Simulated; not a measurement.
Values are calculated unless marked as measured or tabulated.
Species: Pu IV. Configuration: [Rn] 5f4.5 7s0.5 (fractional occupations, a model configuration). Code: a radial shooting solver on a logarithmic mesh with Libxc functionals. Model: scalar-relativistic Kohn-Sham, PBE, spin-polarised, spherical densities, point nucleus; open shells are filled with parallel spins first (spin-orbit coupling, left out, can overturn this in heavy ions).

Normalised radial functions P(r) = r R(r), r in bohr:

r	5f up	7s down
0.002551	0.0000	0.0512
0.004057	0.0000	0.0583
0.006453	0.0000	0.0562
0.01035	0.0002	0.0344
0.01645	0.0009	-0.0133
0.02638	0.0043	-0.0725
0.04195	0.0191	-0.0788
0.06672	0.0712	0.0276
0.107	0.2108	0.1231
0.1701	0.4187	-0.0457
0.2706	0.4419	-0.1506
0.4338	-0.0560	0.1896
0.6899	-0.7572	0.0548
1.106	-0.9338	-0.3752
1.759	-0.5763	0.1255
2.798	-0.1926	0.6842
4.485	-0.0267	0.3638
7.133	-0.0009	0.0399

5f up: eigenvalue -32.302 eV, 1 radial node at r = 0.418 bohr, <r> = 1.26 bohr, 90 % of the charge inside 1.98 bohr. 7s down (empty): eigenvalue -22.859 eV, 6 radial nodes at r = 0.0148, 0.0610, 0.157, 0.343, 0.722, 1.64 bohr, <r> = 3.13 bohr, 90 % of the charge inside 4.40 bohr.

Run time: the run behind this needed 0.39 s of wall time on one thread (processor not recorded).
